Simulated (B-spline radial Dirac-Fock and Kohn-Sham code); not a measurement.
# Compton profile of Rf⁹²⁺

System: the Rf⁹²⁺ ion, configuration 1s2 2s2 2p6 3s2 (predicted ground configuration).

Calculated with a radial finite-basis atomic code, using the impulse approximation on configuration-average Dirac-Fock orbitals. pz is in atomic units of momentum; subshell profiles are per electron, for a selection of subshells; open shells are spread over both j values by their weights.

```csv
pz,J total,J 2s1/2,J 2p1/2,J 2p3/2,J 3s1/2
5,0.1938,0.0205,0.0102,0.0129,0.0344
7,0.1777,0.0196,0.0102,0.0129,0.0274
10,0.1529,0.0177,0.0101,0.0128,0.0172
15,0.1216,0.0140,0.00990,0.0122,0.00669
20,0.1031,0.0101,0.00943,0.0112,0.00401
30,0.07365,0.00426,0.00777,0.00812,0.00345
40,0.04692,0.00154,0.00571,0.00502,0.00162
60,0.01947,0.000519,0.00256,0.00155,0.000190
100,0.005925,0.000408,0.000498,0.000156,0.000113
```

Question: What is the peak value J(0), and which subshell contributes most to it?

Answer: J(0) = 0.2146. The 3s1/2 subshell gives the largest part, 41 %.

Mean momentum ⟨p⟩ by subshell (a.u.): 1s1/2 145, 2s1/2 52.0, 2p1/2 66.3, 2p3/2 48.6, 3s1/2 27.2.
